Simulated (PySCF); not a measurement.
Fill in the blanks.

C6H13B.
InChI=1S/C6H13B/c1-6(2)5-7(3)4/h1,5H2,2-4H3

Conformer (atom-mapped SMILES and torsion angles): `[CH2:1]=[C:2]([CH3:3])[CH2:4][B:5]([CH3:6])[CH3:7]`: C1–C2–C4–B5 96°, C2–C4–B5–C6 -14°.

```csv
property,level,value
point group,PBE0-D3(BJ)/def2-SVP,C1
"rotational constants A, B, C",PBE0-D3(BJ)/def2-SVP,"4.025, 1.454, 1.397 GHz"
dipole moment,PBE0/def2-SVPD,0.66 D
HOMO energy,PBE0/def2-SVPD,-6.77 eV
LUMO energy,PBE0/def2-SVPD,-0.27 eV
lowest singlet excitation,TDDFT PBE0/def2-SVPD,"5.25 eV (236 nm, f = 0.000)"
strongest line among the 10 lowest singlet transitions,TDDFT PBE0/def2-SVPD,"S4 at 6.67 eV (186 nm, f = 0.275)"
lowest triplet excitation (Tamm–Dancoff),TDA PBE0/def2-SVPD,?
static isotropic polarisability,PBE0/def2-SVPD,?
vertical ionisation energy,ΔSCF PBE0/def2-SVPD,8.68 eV
electronic spatial extent ⟨r²⟩ about the centre of nuclear charge,PBE0/def2-SVPD,1024 bohr²
13C chemical shifts (computed TMS as zero) by class,GIAO B3LYP/pcSseg-1,?
1H chemical shifts (computed TMS as zero) by class,GIAO B3LYP/pcSseg-1,"4.97 (1 H), 4.61 (1 H), 2.08 (2 H), 1.66 (3 H), 0.87 (6 H) ppm"
"isotropic shieldings of nuclei other than C and H, by class",GIAO B3LYP/pcSseg-1,?
largest of the computed one-bond spin–spin couplings (means over like bonds),"B3LYP/pcJ-1, spin–dipole term left out for some pairs","13C–1H +166.2, 13C–1H +164.4, 13C–1H +132.2 (×3), 13C–1H +123.6 (×6), 13C–1H +119.8 (×2), 13C–13C +77.9, 13C–11B +51.8 (×2), 13C–11B +46.0 Hz"
```

The electronic properties come from PySCF, for the isolated species, density fitting. Isolated species at its PBE0-D3(BJ)/def2-SVP geometry (one conformer only). NMR classes are plain means over equivalent atoms (diastereotopic ones count apart unless rotation or inversion swaps them), as if these changed places fast; in this geometry the members of some classes differ.

Question: The static isotropic polarisability?

Answer: 89.0 au.

Question: The lowest triplet excitation (Tamm–Dancoff)?

Answer: 4.18 eV.

Question: What are the isotropic shieldings of nuclei other than C and H, by class?

Answer: 8 (1 B) ppm.

Question: Give the 13C chemical shifts (computed TMS as zero) by class.

Answer: 156.5 (1 C), 115.3 (1 C), 47.1 (1 C), 27.6 (1 C), 13.9 (2 C) ppm.

The ΔSCF ionisation energy exceeds −ε(HOMO) by 1.91 eV with PBE0. The 10 singlets span 5.25 to 7.82 eV, and their oscillator strengths add up to 0.42. With B = h/(8π²I), that is 505.379 GHz u Å² over I, the principal moments of inertia are 125.6, 347.6 and 361.9 u Å² (most abundant isotopes); the inertial defect Ic − Ia − Ib is -111.3 u Å² (zero for a rigid planar frame, negative otherwise). The principal polarisabilities are 79.6, 83.4 and 103.9 au; their mean is the isotropic value. The vertical singlet–triplet gap S1 − T1 is 1.07 eV (TDDFT singlet less Tamm–Dancoff triplet). The polarisability is 13.18 Å³ as a volume (1 au = 0.148185 Å³), or 1.65 au for each of the 54 electrons.

Wall times with 20 atoms in the input: B3LYP/pcSseg-1 NMR shielding, 38 s; PBE0-D3(BJ)/def2-SVP geometry optimisation, 91 s; B3LYP/pcJ-1 indirect spin-spin coupling, 2.2 min; TDDFT PBE0/def2-SVPD, 2.4 min. They ran on one thread (processor not recorded). The times give a sense of scale, and aren't a controlled comparison.
